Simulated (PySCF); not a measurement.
A mixed set of molecules. Level of theory: PySCF, TDDFT CAM-B3LYP/def2-SVPD, vertical, gas phase, core orbitals frozen in the response. Geometries: GFN2-xTB; one conformer of each isolated species. Triplets are in the Tamm–Dancoff approximation. 'Strongest' means the level of largest summed f among the lowest 8 singlets; it needn't be the same kind of state in each.

Question: Rank by computed HOMO energy, highest first.
A. `COC(F)(F)C(F)F`
B. `COc1ccpc(Cl)p1`
C. `C(C(C#CC#CC)=C)=C`
D. `CC#CC1=CC=CO1`
E. `C=C1C=C(C=O)C1=C`
F. `CO[C@@H](F)C(F)(F)F`
G. `FC1=NC=CO1`
H. `C#CCC#CC(C)=O`

Answer: D (-7.33 eV), C (-7.62 eV), B (-7.91 eV), E (-8.43 eV), G (-8.84 eV), H (-9.25 eV), F (-10.72 eV), A (-11.13 eV).

```json
{"SMILES": "CC#Cc1ccco1", "HOMO (eV)": "-7.33", "f (S1)": "0.448", "S1 (eV)": "5.17", "α (au)": "88.8", "strongest (eV)": "5.17", "S1 mainly": "H→L (92%)"}
{"SMILES": "C=CC(=C)C#CC#CC", "HOMO (eV)": "-7.62", "f (S1)": "0.000", "S1 (eV)": "4.28", "α (au)": "123.9", "strongest (eV)": "6.52", "S1 mainly": "H-1→L (80%)"}
{"SMILES": "COc1ccpc(Cl)p1", "HOMO (eV)": "-7.91", "f (S1)": "0.031", "S1 (eV)": "3.86", "α (au)": "129.3", "strongest (eV)": "4.99", "S1 mainly": "H→L (78%)"}
{"SMILES": "C=C1C=C(C=O)C1=C", "HOMO (eV)": "-8.43", "f (S1)": "0.000", "S1 (eV)": "3.40", "α (au)": "93.1", "strongest (eV)": "6.49", "S1 mainly": "H-2→L (92%)"}
{"SMILES": "Fc1ncco1", "HOMO (eV)": "-8.84", "f (S1)": "0.157", "S1 (eV)": "6.62", "α (au)": "41.6", "strongest (eV)": "6.62", "S1 mainly": "H→L (96%)"}
{"SMILES": "C#CCC#CC(C)=O", "HOMO (eV)": "-9.25", "f (S1)": "0.000", "S1 (eV)": "4.11", "α (au)": "83.4", "strongest (eV)": "5.86", "S1 mainly": "H→L (94%)"}
{"SMILES": "CO[C@@H](F)C(F)(F)F", "HOMO (eV)": "-10.72", "f (S1)": "0.022", "S1 (eV)": "8.57", "α (au)": "46.5", "strongest (eV)": "9.62", "S1 mainly": "H→L (87%)"}
{"SMILES": "COC(F)(F)C(F)F", "HOMO (eV)": "-11.13", "f (S1)": "0.007", "S1 (eV)": "9.10", "α (au)": "46.0", "strongest (eV)": "10.14", "S1 mainly": "H→L (91%)"}
```

H and L stand for HOMO and LUMO.

Time and hardware: 8 timed runs behind this (TDDFT CAM-B3LYP/def2-SVPD; inputs of 8 to 17 atoms) took 23 to 89 s of wall time each (median 42 s), on one thread of Arm Neoverse N1 or Arm Neoverse V1 (where recorded). Some hosts were shared, so the times are rough.
